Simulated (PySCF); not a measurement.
CHNO, triplet, geometry from GFN2-xTB (a higher spin typed on purpose: for a closed-shell molecule this is an excited state); PBE0/cc-pVDZ, IEF-PCM(water) (PySCF).

Starting point, a job that works:

The PySCF input:
```python
from pyscf import gto, scf, dft, solvent

mol = gto.M(
    atom='''
N    -1.09482729    0.24856014    0.20153850
C     0.11772652   -0.30489478    0.21086626
O     1.09211264    0.03411210   -0.43682729
H    -1.77946918   -0.18344909    0.81865126
''',
    basis='cc-pvdz',
    spin=2,
    verbose=3,
)

mf = dft.UKS(mol)
mf.xc = 'pbe0'
mf = mf.PCM()
mf.with_solvent.method = 'IEF-PCM'
mf.with_solvent.eps = 78.3553
mf.kernel()
```

It converges to -168.37979 Eh.

Edit:
```diff
 mf.xc = 'pbe0'
-mf = mf.PCM()
-mf.with_solvent.method = 'IEF-PCM'
-mf.with_solvent.eps = 78.3553
+mf.PCM()
 mf.kernel()
```

What does the program do after this edit?

mf.PCM() returns a new object, which wasn't kept. The run ends without an error, but with the wrong result: -168.37227 Eh against -168.37979 Eh for the correct input (4.72 kcal/mol).

Edit:
```diff
 mf.with_solvent.method = 'IEF-PCM'
-mf.with_solvent.eps = 78.3553
+mf.with_solvent.eps = 'water'
 mf.kernel()
```

Predict the outcome of the edited job.

Eps was given the solvent's name. The run stops with an error: `TypeError: unsupported operand type(s) for -: 'str' and 'float'`.
